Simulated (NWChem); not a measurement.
System: C2H3NO2Si; SMILES O=C[Si@H]1N=CO1

The following NWChem deck was run.

```
start job
memory heap 200 mb stack 900 mb global 1100 mb
geometry units angstroms noautoz
  O     -0.013827     2.649719    -0.012559
  C     -0.165973     1.567589     0.495137
  Si     0.054915    -0.041068    -0.531478
  N      1.133071    -1.253233     0.187237
  C      0.035727    -1.883310     0.410682
  O     -1.096916    -1.268472    -0.040406
  H     -0.418992     1.471142     1.586396
  H      0.089185     0.243733    -1.985489
  H     -0.096256    -2.848704     0.925342
end
basis spherical
  * library def2-svp
end
dft
  xc hfexch
  iterations 150
  mulliken
end
task dft energy
```

NWChem printed, in part:

```
             Northwest Computational Chemistry Package (NWChem) 7.3.0
             --------------------------------------------------------

 C1  symmetry detected

                             Geometry "geometry" -> ""
                             -------------------------

 Output coordinates in angstroms (scale by  1.889725989 to convert to a.u.)

  No.       Tag          Charge          X              Y              Z
 ---- ---------------- ---------- -------------- -------------- --------------
    1 O                    8.0000     0.04885316     2.67457934     0.03435619
    2 C                    6.0000    -0.08686266     1.58727419     0.53561230
    3 Si                  14.0000     0.04989821    -0.00913134    -0.52424291
    4 N                    7.0000     1.15313085    -1.24498504     0.11125608
    5 C                    6.0000     0.06292724    -1.86432437     0.39226038
    6 O                    8.0000    -1.08654249    -1.22884492     0.01906939
    7 H                    1.0000    -0.27471956     1.47836371     1.63879639
    8 H                    1.0000     0.00002886     0.29606497    -1.97365737
    9 H                    1.0000    -0.05067310    -2.83526898     0.90082850

 Effective nuclear repulsion energy (a.u.)     274.7843090454

  xc_inp: hfexch multiplicative factor not found.

                                 NWChem DFT Module
                                 -----------------

 Summary of "ao basis" -> "ao basis" (spherical)
 ------------------------------------------------------------------------------
       Tag                 Description            Shells   Functions and Types
 ---------------- ------------------------------  ------  ---------------------
 O                          def2-svp                 6       14   3s2p1d
 C                          def2-svp                 6       14   3s2p1d
 Si                         def2-svp                 8       18   4s3p1d
 N                          def2-svp                 6       14   3s2p1d
 H                          def2-svp                 3        5   2s1p

            General Information
            -------------------
          SCF calculation type: DFT
          Wavefunction type:  closed shell.
          No. of atoms     :     9
          No. of electrons :    52
           Alpha electrons :    26
            Beta electrons :    26
          Charge           :     0
          Spin multiplicity:     1
          Use of symmetry is: off; symmetry adaption is: off
          Maximum number of iterations: 150
          AO basis - number of functions:   103
                     number of shells:    47
          Convergence on energy requested:  1.00D-06
          Convergence on density requested:  1.00D-05
          Convergence on gradient requested:  5.00D-04

              XC Information
              --------------
                     Hartree-Fock (Exact) Exchange  1.000

      Superposition of Atomic Density Guess
      -------------------------------------

 Sum of atomic energies:        -569.11249176

      Non-variational initial energy
      ------------------------------

 Total energy =    -571.808314
 1-e energy   =   -1329.224630
 2-e energy   =     482.632007
 HOMO         =      -0.272676
 LUMO         =      -0.079791

     ---------------------------------------------
      Total Density - Mulliken Population Analysis
     ---------------------------------------------

    Atom       Charge   Shell Charges
 -----------   ------   -------------------------------------------------------
    1 O    8     8.65   1.99  1.13  0.68  3.02  1.81  0.01
    2 C    6     5.56   1.99  0.96  0.34  1.55  0.65  0.07
    3 Si  14    12.93   2.00  1.99  0.97  0.21  5.93  0.95  0.61  0.26
    4 N    7     7.86   1.99  1.11  0.63  2.51  1.60  0.02
    5 C    6     5.29   1.99  0.92  0.22  1.55  0.51  0.09
    6 O    8     8.74   1.99  1.12  0.71  3.00  1.91  0.01
    7 H    1     0.96   0.69  0.25  0.02
    8 H    1     1.07   0.69  0.38  0.01
    9 H    1     0.92   0.67  0.23  0.02

   convergence    iter        energy       DeltaE   RMS-Dens  Diis-err
 ---------------- ----- ----------------- --------- --------- ---------
 d= 0,ls=0.0,diis     1   -570.0816287855 -8.45D+02  1.02D-02  1.36D+00
 d= 0,ls=0.0,diis     2   -570.1840005011 -1.02D-01  4.78D-03  6.87D-01
 d= 0,ls=0.0,diis     3   -570.2502198259 -6.62D-02  1.23D-03  1.18D-02
 d= 0,ls=0.0,diis     4   -570.2525700323 -2.35D-03  4.98D-04  3.34D-03
 d= 0,ls=0.0,diis     5   -570.2530641214 -4.94D-04  2.42D-04  2.67D-04
  Resetting Diis
 d= 0,ls=0.0,diis     6   -570.2531655193 -1.01D-04  1.47D-04  7.22D-05
 d= 0,ls=0.0,diis     7   -570.2531915420 -2.60D-05  2.26D-05  5.23D-06
 d= 0,ls=0.0,diis     8   -570.2531927412 -1.20D-06  1.03D-05  1.13D-06
 d= 0,ls=0.0,diis     9   -570.2531931184 -3.77D-07  1.41D-05  7.44D-07
 d= 0,ls=0.0,diis    10   -570.2531933458 -2.27D-07  2.10D-06  2.52D-08

         Total DFT energy =     -570.253193345785
      One electron energy =    -1331.096398630267
           Coulomb energy =      540.944781291502
    Exchange-Corr. energy =      -54.885885052383
 Nuclear repulsion energy =      274.784309045363

 Numeric. integr. density =        0.000000000000

                       DFT Final Molecular Orbital Analysis
                       ------------------------------------

 Vector   24  Occ=2.000000D+00  E=-4.492003D-01
              MO Center=  5.8D-01, -8.4D-01,  4.6D-02, r^2= 3.3D+00
   Bfn.  Coefficient  Atom+Function         Bfn.  Coefficient  Atom+Function
  ----- ------------  ---------------      ----- ------------  ---------------
    50      0.364424  4 N  px                53     -0.288295  4 N  px
    78     -0.258019  6 O  px                51     -0.230143  4 N  py
    81     -0.215842  6 O  px                31      0.171840  3 Si s
    54      0.159564  4 N  py                48     -0.154800  4 N  s
     6      0.144669  1 O  pz                49     -0.143801  4 N  s

 Vector   25  Occ=2.000000D+00  E=-4.325665D-01
              MO Center=  3.3D-01, -1.1D+00,  1.4D-01, r^2= 2.4D+00
   Bfn.  Coefficient  Atom+Function         Bfn.  Coefficient  Atom+Function
  ----- ------------  ---------------      ----- ------------  ---------------
    52      0.387060  4 N  pz                55     -0.325529  4 N  pz
    80      0.286823  6 O  pz                83      0.263360  6 O  pz
    79      0.172823  6 O  py                66     -0.168996  5 C  pz
    82      0.163929  6 O  py                65     -0.119909  5 C  py
    69     -0.117003  5 C  pz                50      0.107710  4 N  px

 Vector   26  Occ=2.000000D+00  E=-4.142730D-01
              MO Center=  1.1D-01,  1.1D+00,  2.4D-01, r^2= 3.9D+00
   Bfn.  Coefficient  Atom+Function         Bfn.  Coefficient  Atom+Function
  ----- ------------  ---------------      ----- ------------  ---------------
     6      0.361906  1 O  pz                 9      0.303944  1 O  pz
    89     -0.234320  7 H  s                  5      0.211916  1 O  py
    20     -0.195002  2 C  pz                37      0.195230  3 Si py
    51      0.191107  4 N  py                 8      0.187514  1 O  py
    17      0.169247  2 C  s                 19     -0.160838  2 C  py

 Vector   27  Occ=0.000000D+00  E= 6.326872D-02
              MO Center= -2.5D-03,  1.1D+00, -4.5D-02, r^2= 3.2D+00
   Bfn.  Coefficient  Atom+Function         Bfn.  Coefficient  Atom+Function
  ----- ------------  ---------------      ----- ------------  ---------------
    39      0.622518  3 Si px                49     -0.411840  4 N  s
     7     -0.373687  1 O  px                21      0.360782  2 C  px
     4     -0.306382  1 O  px                77      0.266984  6 O  s
    18      0.258832  2 C  px                36      0.156284  3 Si px
    67      0.122801  5 C  px                54     -0.114457  4 N  py

 Vector   28  Occ=0.000000D+00  E= 1.331042D-01
              MO Center=  2.4D-01, -1.4D+00,  7.5D-02, r^2= 3.0D+00
   Bfn.  Coefficient  Atom+Function         Bfn.  Coefficient  Atom+Function
  ----- ------------  ---------------      ----- ------------  ---------------
    41      0.669790  3 Si pz                69     -0.643360  5 C  pz
    17     -0.602877  2 C  s                 40      0.516283  3 Si py
    95      0.448541  8 H  s                 66     -0.389928  5 C  pz
    68     -0.358403  5 C  py                55      0.306525  4 N  pz
    22      0.272766  2 C  py                39     -0.232898  3 Si px

 Vector   29  Occ=0.000000D+00  E= 1.593580D-01
              MO Center=  1.7D-01,  6.6D-01, -5.4D-01, r^2= 4.3D+00
   Bfn.  Coefficient  Atom+Function         Bfn.  Coefficient  Atom+Function
  ----- ------------  ---------------      ----- ------------  ---------------
    40      1.310644  3 Si py                17     -0.927432  2 C  s
    95     -0.916694  8 H  s                 32      0.719644  3 Si s
    90      0.567089  7 H  s                 22      0.496471  2 C  py
    41     -0.426082  3 Si pz                39      0.380191  3 Si px
    63      0.358409  5 C  s                 77      0.354877  6 O  s

     ---------------------------------------------
      Total Density - Mulliken Population Analysis
     ---------------------------------------------

    Atom       Charge   Shell Charges
 -----------   ------   -------------------------------------------------------
    1 O    8     8.32   1.99  1.09  0.72  2.77  1.72  0.02
    2 C    6     5.99   1.99  0.92  0.34  1.88  0.77  0.09
    3 Si  14    13.00   2.00  1.99  0.96  0.05  5.94  1.16  0.49  0.40
    4 N    7     7.56   1.99  1.00  0.72  2.28  1.53  0.03
    5 C    6     5.54   1.99  0.92  0.14  1.87  0.50  0.12
    6 O    8     8.64   1.99  1.06  0.80  2.83  1.94  0.02
    7 H    1     0.94   0.75  0.16  0.02
    8 H    1     1.09   0.74  0.34  0.01
    9 H    1     0.92   0.75  0.15  0.02

     -------------------------------------------
      Total Density - Lowdin Population Analysis
     -------------------------------------------

    Atom       Charge   Shell Charges
 -----------   ------   -------------------------------------------------------
    1 O    8     8.18   1.98  0.93  0.65  2.66  1.93  0.03
    2 C    6     5.99   1.97  0.64  0.37  1.72  1.11  0.18
    3 Si  14    13.24   2.00  1.93  0.61  0.29  5.82  1.18  0.82  0.58
    4 N    7     7.37   1.97  0.82  0.56  2.17  1.81  0.05
    5 C    6     5.81   1.97  0.60  0.30  1.69  1.02  0.24
    6 O    8     8.35   1.97  0.92  0.64  2.72  2.08  0.02
    7 H    1     1.00   0.66  0.28  0.06
    8 H    1     1.10   0.65  0.42  0.02
    9 H    1     0.98   0.65  0.26  0.07

     Multipole analysis of the density
     ---------------------------------

     L   x y z        total         alpha         beta         nuclear
     -   - - -        -----         -----         ----         -------
     0   0 0 0     -0.000000    -26.000000    -26.000000     52.000000

     1   1 0 0     -0.393281     -0.196640     -0.196640      0.000000
     1   0 1 0     -0.572311     -0.286155     -0.286155     -0.000000
     1   0 0 1      0.182027      0.091013      0.091013     -0.000000

     2   2 0 0    -34.944740    -51.314616    -51.314616     67.684493
     2   1 1 0      0.704374      0.571035      0.571035     -0.437696
     2   1 0 1     -0.577791      0.152957      0.152957     -0.883706
     2   0 2 0    -35.111082   -243.320708   -243.320708    451.530335
     2   0 1 1     -0.165447      0.555485      0.555485     -1.276417
     2   0 0 2    -28.193944    -39.065117    -39.065117     49.936290
```

Level: Hartree-Fock/def2-SVP. The geometry was optimised at PBE0/def2-SVP.
